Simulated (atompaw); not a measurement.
## Cutoff test, cobalt (Co), PAW (atompaw)

```
Element                 : cobalt (Co)
Generator               : atompaw 4.2.0.5
Type                    : PAW
Functional              : PBEsol
Relativity              : scalar-relativistic
Frozen core             : [Ar]
Valence charge          : 9
Reference configuration : 3d7 4s1 4p0 (charge +1)
Partial waves           : 4s (bound): rc 2.20 bohr; 4s channel at 0.5 Ry: rc 2.20 bohr; 4p (bound, empty): rc 2.20 bohr; 4p channel at -0.15 Ry: rc 2.20 bohr; 3d (bound): rc 1.05 bohr; 3d channel at 1.55 Ry: rc 1.05 bohr
Local potential         : bessel scheme, radius 2.20 bohr
Core correction         : smooth core density matched at 1.35 bohr
Augmentation charge     : sinc compensation charge, radius 2.00 bohr; PAW radius 2.20 bohr; waves and projectors: custom rrkj vanderbiltortho
```

The pseudo-atom Hamiltonian at the reference potential is diagonalised in spherical Bessel functions j_l(qr) that vanish at 20 bohr, with q² up to the cutoff. All-electron valence levels (Ry): 4s -0.9377, 4p -0.5452, 3d -1.2486.

Q: How do the lowest levels (Ry) of each channel move with the cutoff, and are there ghosts?

A:

| cutoff (Ry) | s #1 | s #2 | p #1 | p #2 | d #1 | f #1 | Σ f·Δε (mRy) |
| --- | --- | --- | --- | --- | --- | --- | --- |
| 8 | -0.9375 | -0.2470 | -0.5447 | -0.1598 | -0.2257 | -0.0523 | 7160.4 |
| 21 | -0.9378 | -0.2471 | -0.5452 | -0.1600 | -0.2961 | -0.0523 | 6667.4 |
| 45 | -0.9378 | -0.2471 | -0.5452 | -0.1600 | -0.8412 | -0.0523 | 2851.9 |
| 70 | -0.9378 | -0.2471 | -0.5452 | -0.1600 | -1.2126 | -0.0523 | 252.1 |
| 120 | -0.9378 | -0.2471 | -0.5452 | -0.1600 | -1.2474 | -0.0523 | 8.0 |
| 230 | -0.9378 | -0.2471 | -0.5452 | -0.1600 | -1.2485 | -0.0523 | 0.3 |
| 400 | -0.9378 | -0.2471 | -0.5452 | -0.1600 | -1.2486 | -0.0523 | 0.0 |

Result: no extra level below or beside the all-electron valence levels (s, p, d, f tested); 10 mRy is reached at 100 Ry and 1 mRy at 180 Ry.

Cost: the atompaw run behind this took 2.8 s (wall time) on one thread (processor not recorded).
